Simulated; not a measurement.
Reactions of C₃H₉F₃OSiTi (`C[Si](C)(C)[O][Ti]([F])([F])[F]`).

Gas-phase electronic energies from the program, PBE0-D4/def2-TZVP geometries. CCSD(T)/CBS is the MP2 limit (def2-TZVPP, def2-QZVPP) plus CCSD(T) − MP2 in def2-TZVPP, frozen cores. This one scheme is used for every species. For Se, Ti outer-core shells are correlated without core-valence functions, which leaves a few kJ/mol of doubt a bond. Scalar relativity is left out up to krypton. Each species was taken in one conformer, which may not be the lowest.

**Question.** Order these by ΔE at CCSD(T)/CBS, lowest first. (Best estimate.)
A. `C[Si](C)(C)[O][Ti]([F])([F])[F]` + `BN[SiH2]C` → `BN([SiH2]C)[Si](C)(C)C` + `[OH][Ti]([F])([F])[F]`
B. `C[Si](C)(C)[O][Ti]([F])([F])[F]` + `OCC(F)(F)F` → `FC(F)(F)C[O][Ti]([F])([F])[F]` + trimethylsilanol
C. `C[Si](C)(C)[O][Ti]([F])([F])[F]` + HCl → `[F][Ti]([F])([F])[Cl]` + trimethylsilanol
D. `C[Si](C)(C)[O][Ti]([F])([F])[F]` + H₂Se → `[F][Ti]([F])([F])[SeH]` + trimethylsilanol
E. `C[Si](C)(C)[O][Ti]([F])([F])[F]` + `BNCC` → `BN(CC)[Si](C)(C)C` + `[OH][Ti]([F])([F])[F]`

**Answer.** C (+6.0 kcal/mol), B (+8.2 kcal/mol), D (+17.3 kcal/mol), A (+20.2 kcal/mol), E (+22.9 kcal/mol).

Largest T1 diagnostic: 0.024, for `[F][Ti]([F])([F])[Cl]`.

Wall-clock times of runs on species here: PBE0-D4/def2-TZVP vibrational analysis (10 runs), 1.5 s to 3.8 min each. They ran on 2 to 4 threads of various AMD EPYC and Arm Neoverse processors (where recorded), plus one NVIDIA H100 GPU for 2 of the runs. Some shared hosts and GPUs; development build.
